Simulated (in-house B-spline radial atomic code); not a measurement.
Inner levels of uranium as electrons are removed. A shift is the extra binding of the orbital against the neutral atom ([Rn] 5f5/2(3) 6d3/2(1) 7s2). The density at the nucleus is averaged over the nuclear charge. Computed with a radial B-spline atomic code at the basis-set limit: Dirac-Hartree-Fock, jj configuration that fills j = l - 1/2 first, finite nuclei.

A number in brackets counts the electrons of a j subshell.

```tsv
ion	configuration	shift of 4p3/2 (eV)	shift of 3p3/2 (eV)	shift of 2s1/2 (eV)	radius of 4p3/2 (bohr)	radius of 3p3/2 (bohr)	radius of 2s1/2 (bohr)	Σ<r²> (bohr²)
U33+	[Kr] 4d10 4f5/2(6) 4f7/2(7)	950.42	1002.42	1033.22	0.34656	0.15612	0.056507	4.5095
U34+	[Kr] 4d10 4f5/2(6) 4f7/2(6)	1012.22	1075.94	1107	0.34496	0.15605	0.056509	4.3175
U35+	[Kr] 4d10 4f5/2(6) 4f7/2(5)	1074.87	1150.82	1182.27	0.34334	0.15597	0.056511	4.1329
U36+	[Kr] 4d10 4f5/2(6) 4f7/2(4)	1138.37	1227.05	1259.03	0.34172	0.15589	0.056513	3.9552
U37+	[Kr] 4d10 4f5/2(6) 4f7/2(3)	1202.69	1304.62	1337.25	0.34009	0.1558	0.056514	3.7841
U38+	[Kr] 4d10 4f5/2(6) 4f7/2(2)	1267.83	1383.52	1416.95	0.33846	0.15571	0.056516	3.6193
U39+	[Kr] 4d10 4f5/2(6) 4f7/2(1)	1333.79	1463.73	1498.12	0.33683	0.15561	0.056518	3.4603
U40+	[Kr] 4d10 4f5/2(6)	1400.56	1545.25	1580.75	0.33519	0.15551	0.05652	3.3068
U41+	[Kr] 4d10 4f5/2(5)	1469.36	1629.88	1666.03	0.33348	0.15541	0.056522	3.161
U42+	[Kr] 4d10 4f5/2(4)	?	?	?	?	?	?	?
U43+	[Kr] 4d10 4f5/2(3)	?	?	?	?	?	?	?
U44+	[Kr] 4d10 4f5/2(2)	?	?	?	?	?	?	?
U45+	[Kr] 4d10 4f5/2(1)	1752.42	1981.54	2021.92	0.32667	0.15497	0.056531	2.6243
U46+	[Kr] 4d10	1825.12	2072.7	2114.57	0.32498	0.15484	0.056533	2.5008
U47+	[Kr] 4d3/2(4) 4d5/2(5)	1891.81	2158.95	2210.43	0.32362	0.15467	0.056527	2.3624
U48+	[Kr] 4d3/2(4) 4d5/2(4)	1959.05	2246.07	2307.41	0.32227	0.1545	0.056521	2.2271
U49+	[Kr] 4d3/2(4) 4d5/2(3)	2026.82	2334.03	2405.52	0.32092	0.15433	0.056515	2.0946
U50+	[Kr] 4d3/2(4) 4d5/2(2)	2095.14	2422.84	2504.75	0.31959	0.15415	0.056509	1.9649
U51+	[Kr] 4d3/2(4) 4d5/2(1)	2163.99	2512.49	2605.11	0.31826	0.15397	0.056502	1.8379
U52+	[Kr] 4d3/2(4)	2233.39	2602.99	2706.59	0.31695	0.15378	0.056495	1.7136
```

Task: Fill in the row of U42+.

Result: shift of 4p3/2 (eV): 1538.95; shift of 3p3/2 (eV): 1715.84; shift of 2s1/2 (eV): 1752.79; radius of 4p3/2 (bohr): 0.33178; radius of 3p3/2 (bohr): 0.15531; radius of 2s1/2 (bohr): 0.056524; Σ<r²> (bohr²): 3.02.

Task: Fill in the row of U43+.

Result: shift of 4p3/2 (eV): 1609.33; shift of 3p3/2 (eV): 1803.1; shift of 2s1/2 (eV): 1841.03; radius of 4p3/2 (bohr): 0.33007; radius of 3p3/2 (bohr): 0.1552; radius of 2s1/2 (bohr): 0.056527; Σ<r²> (bohr²): 2.8837.

Task: Fill in the row of U44+.

Result: shift of 4p3/2 (eV): 1680.49; shift of 3p3/2 (eV): 1891.68; shift of 2s1/2 (eV): 1930.74; radius of 4p3/2 (bohr): 0.32837; radius of 3p3/2 (bohr): 0.15509; radius of 2s1/2 (bohr): 0.056529; Σ<r²> (bohr²): 2.7519.

Cost: 21 timed runs behind this needed 0.37 to 1.8 s of wall time each (median 0.7 s), on one thread (processor not recorded).
